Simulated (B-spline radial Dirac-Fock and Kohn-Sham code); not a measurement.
**Magnetic form factor of the 5d shell of Rn¹³⁺**

System: Rn¹³⁺, 1s2 2s2 2p6 3s2 3p6 3d10 4s2 4p6 4d10 4f14 5s2 5p6 5d5.

The computed values come from an atomic code on a B-spline grid: configuration-average Dirac-Fock orbitals. ⟨j_K⟩ is the integral of the 5d radial density with the spherical Bessel function j_K(4πsr), s = sin θ/λ.

| s (Å⁻¹) | ⟨j0⟩ | ⟨j2⟩ | ⟨j4⟩ |
| --- | --- | --- | --- |
| 0 | 1.0000 | 0.0000 | 0.0000 |
| 0.08 | 0.9524 | 0.0189 | 0.0001 |
| 0.09 | 0.9400 | 0.0237 | 0.0002 |
| 0.11 | 0.9116 | 0.0348 | 0.0004 |
| 0.13 | 0.8784 | 0.0475 | 0.0008 |
| 0.16 | 0.8209 | 0.0691 | 0.0019 |
| 0.19 | 0.7557 | 0.0928 | 0.0036 |
| 0.23 | 0.6604 | 0.1258 | 0.0072 |
| 0.28 | 0.5347 | 0.1657 | 0.0143 |
| 0.34 | 0.3862 | 0.2058 | 0.0269 |
| 0.41 | 0.2322 | 0.2352 | 0.0467 |
| 0.49 | 0.0970 | 0.2417 | 0.0732 |
| 0.6 | -0.0093 | 0.2088 | 0.1074 |
| 0.72 | -0.0400 | 0.1422 | 0.1295 |
| 0.87 | -0.0144 | 0.0596 | 0.1265 |
| 1.05 | 0.0280 | 0.0018 | 0.0903 |
| 1.26 | 0.0444 | -0.0103 | 0.0401 |
| 1.53 | 0.0276 | 0.0079 | 0.0027 |

Radial moments of the shell: ⟨r²⟩ = 1.031, ⟨r⁴⟩ = 1.525, ⟨r⁶⟩ = 3.015 in powers of bohr.
